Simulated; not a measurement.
Program: an electronic-structure code.

The input (input.yaml):

```yaml
crystal:
  periodic: [false, false, false]
  atoms:
    - { symbol: B, position_ang: [-0.891385, 0.072564, -0.555176] }
    - { symbol: F, position_ang: [-0.739099, 1.15496, 0.176869] }
    - { symbol: F, position_ang: [-1.568875, -0.944087, -0.080933] }
    - { symbol: F, position_ang: [-0.429323, 0.045538, -1.781246] }
    - { symbol: H, position_ang: [1.725513, 0.470623, 1.430352] }
    - { symbol: Br, position_ang: [1.90317, -0.799598, 0.810133] }
basis:
  gaussian: { orbitals: def2-SVP }
hamiltonian:
  xc: pbe0
neb:
  order_check: false
  images: 7
  f_tol: 0.5
  max_iterations: 8
  final_atoms:
    - { symbol: B, position_ang: [-0.280797, -0.51267421, -0.48658716] }
    - { symbol: F, position_ang: [-0.10581637, 1.35762117, 0.71921439] }
    - { symbol: F, position_ang: [-1.41248333, -0.87453784, 0.06459932] }
    - { symbol: F, position_ang: [-0.27279677, 0.11521415, -1.63601429] }
    - { symbol: H, position_ang: [0.69669366, 1.16194202, 1.14327844] }
    - { symbol: Br, position_ang: [1.3752008, -1.24756528, 0.1955083] }
  initial_path: idpp
  optimiser: cg
```

Command:

```bash
$ dft run input.yaml --threads 2 --pin off --max-ram 3072MiB --backend cpu --events-out ev --progress --plain --runs-dir out
```

Q: Does this input run?

A: The program refused the input.

```
Error: YAML parse error: error: line 27 column 14: unknown variant `cg`, expected one of quadratic_models, fire, lbfgs
  --> <input>:27:14
   |
25 |     - { symbol: Br, position_ang: [1.3752008, -1.24756528, 0.1955083] }
26 |   initial_path: idpp
27 |   optimiser: cg
   |              ^ unknown variant `cg`, expected one of quadratic_models, fire, lbfgs
```

The PBE0/def2-SVP path search behind this (6 atoms in its input) lasted 0.02 s of wall time on 2 threads of Arm Neoverse V2. The host was shared with other jobs. The program was a development build.
